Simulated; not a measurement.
The same redistribution along the group O, S, Te.

Isolated molecules relaxed with PBE0-D4/def2-TZVP; ΔE leaves out vibrations. CCSD(T)/CBS adds triple-zeta CCSD(T) − MP2 to the extrapolated MP2 energy (def2 sets, frozen cores). Elements past krypton have def2 core potentials. For Ge, Te outer-core shells are correlated without core-valence functions, which leaves a few kJ/mol of doubt a bond. Scalar relativity is left out up to krypton. One conformer a species, not always the lowest.

| reaction | CCSD(T)/CBS(def2) (kJ/mol) |
| --- | --- |
| `OC[SiH2][SiH3]` + `[F][AlH][GeH3]` → `OC[SiH2]F` + `[SiH3][AlH][GeH3]` | 49 |
| `[SiH3][SiH2]CS` + `[F][AlH][GeH3]` → `F[SiH2]CS` + `[SiH3][AlH][GeH3]` | 48 |
| `[SiH3][SiH2]C[TeH]` + `[F][AlH][GeH3]` → `F[SiH2]C[TeH]` + `[SiH3][AlH][GeH3]` | ? |

(1) Fill in the missing values. (Best estimate.)

Largest T1 diagnostic: 0.013, for `[F][AlH][GeH3]`.

Results:

(1) The program gave: `[SiH3][SiH2]C[TeH]` + `[F][AlH][GeH3]` → `F[SiH2]C[TeH]` + `[SiH3][AlH][GeH3]`: +51.0 kJ/mol.

Wall-clock times of runs on species here: PBE0-D4/def2-TZVP vibrational analysis (4 runs), 54 s to 7.1 min each. They ran on 2 threads of various AMD EPYC, Arm Neoverse and Intel Xeon processors. Shared hosts; development build.
